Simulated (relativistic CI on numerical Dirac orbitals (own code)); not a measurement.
# Electric-dipole lines of Bk XC

Method of calculation: Dirac-Coulomb-Breit CI, orbitals from a KLI potential per configuration, model QED (radiative potential, 1s self-energy scaled to tabulated hydrogen-like ionisation energies), unscaled Slater integrals (own radial code, finite nucleus).

CI space (outside the closed core 1s2): 2s2.2p4, 2s.2p5, 2p6, 2s2.2p3.3s, 2s2.2p3.3p, 2p5.3s, 2s2.2p3.3d, 2p5.3p, 2p5.3d, 2s.2p4.3s, 2s.2p4.3p, 2s.2p4.3d, 2s2.2p3.4s, 2s2.2p3.4p, 2s2.2p3.4d, 2s2.2p3.4f. Levels of other configurations are missing.

```
λ vac (Å)                  Lower                   Upper   A (s⁻¹)        gf  Branching (%)
   0.5560       2s2.2p4 3P_2 [1]  2s2.2p3.4d 3D°_3 [111]  2.67e+15  8.68e-01           85.5
   0.5686       2s2.2p4 3P_1 [3]  2s2.2p3.3d 3D°_2 [182]  2.24e+15  5.43e-01           49.4
   0.5688       2s2.2p4 3P_1 [3]  2s2.2p3.3d 3D°_1 [181]  3.82e+15  5.56e-01           73.1
   0.5690       2s2.2p4 1D_2 [4]  2s2.2p3.3d 3D°_2 [182]  2.27e+15  5.52e-01           50.1
   0.5694       2s2.2p4 1D_2 [4]  2s2.2p3.3d 3F°_3 [180]  4.50e+15  1.53e+00           99.5
   0.5712       2s2.2p4 3P_2 [1]   2s2.2p3.3d 3P°_1 [72]  5.94e+15  8.72e-01           85.1
   0.5714       2s2.2p4 3P_2 [1]   2s2.2p3.3d 3D°_2 [71]  5.71e+15  1.40e+00           95.1
   0.5714       2s2.2p4 1S_0 [2]   2s2.2p3.3d 3D°_1 [74]  5.95e+15  8.74e-01           95.7
   0.5716       2s2.2p4 3P_2 [1]   2s2.2p3.3d 3F°_3 [70]  5.16e+15  1.77e+00           95.6
   0.6015       2s2.2p4 1D_2 [4]   2s.2p4.3p 3D°_3 [153]  1.70e+15  6.46e-01           90.6
   0.6032       2s2.2p4 3P_2 [1]    2s.2p4.3p 3D°_3 [44]  1.75e+15  6.67e-01           96.5
   0.7313       2s2.2p4 3P_1 [3]   2s2.2p3.3d 3P°_2 [91]  2.73e+15  1.10e+00           87.6
   0.7318       2s2.2p4 1D_2 [4]   2s2.2p3.3d 3F°_3 [92]  3.16e+15  1.78e+00           99.9
   0.7324       2s.2p5 3P°_2 [5]    2s.2p4.3d 3D_3 [135]  3.91e+15  2.20e+00           90.8
   0.7339       2s2.2p4 3P_1 [3]   2s2.2p3.3d 3S°_1 [83]  3.92e+15  9.50e-01           70.2
   0.7341       2s2.2p4 1D_2 [4]   2s2.2p3.3d 1F°_3 [86]  3.51e+15  1.99e+00           95.3
   0.7342       2s2.2p4 1D_2 [4]   2s2.2p3.3d 1D°_2 [85]  5.95e+15  2.41e+00           96.7
   0.7343       2s2.2p4 3P_1 [3]   2s2.2p3.3d 3D°_2 [81]  5.57e+15  2.25e+00           94.2
   0.7346       2s2.2p4 1D_2 [4]    2s.2p4.3p 3D°_3 [82]  1.97e+15  1.12e+00           83.5
   0.7347       2s2.2p4 3P_2 [1]   2s2.2p3.3d 3D°_3 [25]  7.23e+15  4.09e+00          100.0
   0.7356       2s2.2p4 3P_2 [1]   2s2.2p3.3d 3D°_2 [24]  3.21e+15  1.30e+00           99.9
   0.7364       2s.2p5 1P°_1 [6]    2s.2p4.3d 1D_2 [138]  7.09e+15  2.88e+00           90.8
   0.7373       2s.2p5 1P°_1 [6]    2s.2p4.3d 1P_1 [137]  4.87e+15  1.19e+00           93.1
   0.7374       2s.2p5 3P°_2 [5]    2s.2p4.3d 3P_2 [132]  5.87e+15  2.39e+00           91.8
   0.7379       2s2.2p4 1S_0 [2]   2s2.2p3.3d 1P°_1 [26]  4.49e+15  1.10e+00           91.3
   0.7382       2s.2p5 3P°_2 [5]    2s.2p4.3d 3P_1 [131]  2.91e+15  7.13e-01           73.8
   0.7382       2s.2p5 3P°_2 [5]    2s.2p4.3d 3D_3 [130]  4.26e+15  2.44e+00           97.2
   2.0854   2s2.2p3.3p 3D_3 [15]  2s2.2p3.4d 3F°_4 [109]  4.58e+14  2.68e+00           99.0
   2.0959       2s2.2p4 3P_2 [1]        2s.2p5 1P°_1 [6]  2.95e+14  5.84e-01           73.0
   2.0964   2s2.2p3.3p 3P_2 [17]  2s2.2p3.4d 3D°_3 [111]  3.64e+14  1.68e+00           11.6
   2.1075  2s2.2p3.3s 3P°_2 [11]     2s.2p4.3s 3P_2 [43]  2.81e+14  9.36e-01           56.7
   2.1121  2s2.2p3.3d 3F°_3 [20]    2s.2p4.3d 3F_3 [123]  3.24e+14  1.52e+00           41.0
   2.1129  2s2.2p3.3d 3F°_4 [23]    2s.2p4.3d 3F_4 [133]  2.74e+14  1.65e+00           60.1
   2.1141   2s2.2p3.3p 3D_3 [15]   2s.2p4.3p 3D°_3 [100]  2.87e+14  1.34e+00           24.9
   2.1149   2s2.2p3.3p 3D_2 [13]    2s.2p4.3p 3D°_2 [49]  3.11e+14  1.04e+00           22.1
   2.1222       2s2.2p4 1D_2 [4]        2s.2p5 3P°_1 [9]  2.91e+14  5.89e-01           83.5
   2.1354  2s2.2p3.3d 3F°_3 [20]   2s2.2p3.4f 3G_4 [116]  9.39e+14  5.78e+00           93.0
   2.1367  2s2.2p3.3d 3D°_2 [19]   2s2.2p3.4f 3F_3 [113]  5.24e+14  2.51e+00           82.6
   2.1423       2s2.2p4 3P_2 [1]        2s.2p5 3P°_2 [5]  1.67e+14  5.75e-01           99.9
   2.2347  2s2.2p3.3d 3F°_4 [23]   2s2.2p3.4f 3G_5 [121]  8.67e+14  7.14e+00           99.5
   2.2421  2s2.2p3.3d 3D°_2 [24]   2s2.2p3.4f 3F_3 [119]  5.35e+14  2.82e+00           61.6
   2.2500  2s2.2p3.3d 3D°_3 [25]   2s2.2p3.4f 3F_4 [120]  7.72e+14  5.28e+00           84.8
   7.3866  2s2.2p3.3s 3P°_2 [11]    2s2.2p3.3p 3D_3 [15]  2.61e+13  1.50e+00           82.0
   7.3898  2s2.2p3.3s 3D°_3 [29]    2s2.2p3.3p 3F_4 [59]  2.60e+13  1.92e+00           71.5
   7.4616   2s2.2p3.3p 3D_2 [13]   2s2.2p3.3d 3F°_3 [20]  1.79e+13  1.05e+00            8.5
```

Terms are leading LS components. Brackets give the number of a level in order of energy, since labels repeat. The list gives strong lines, with weight on those to low levels, without lines whose two gauges differ by over a factor of 2.5, among the lowest 200 of 342 levels, so that lines to higher ones, which can be the strongest, are missing. Levels whose partners in the same complex of configurations lie outside the list can be far off, and so can their lines. Rates are taken at the computed energies, electric ones in the length gauge.

At this charge energies of transitions that change n are usually good to better than 1 %, and those within a shell (Δn = 0) to a few per cent.

Task: From the table, what is the radiative lifetime of 2s2.2p3.4d 3D°_3?

Result: The listed rates from this level add up to about 3.04e+15 s⁻¹, 97 % of its decay; with all channels τ = 3.20e-16 s.

LS names give the leading component of a level, which can be under half, so a name can repeat, a term be missing and a line seem to break the LS rules.

Time and hardware: the calculation behind this took 0.95 s (wall time) on one thread (processor not recorded).
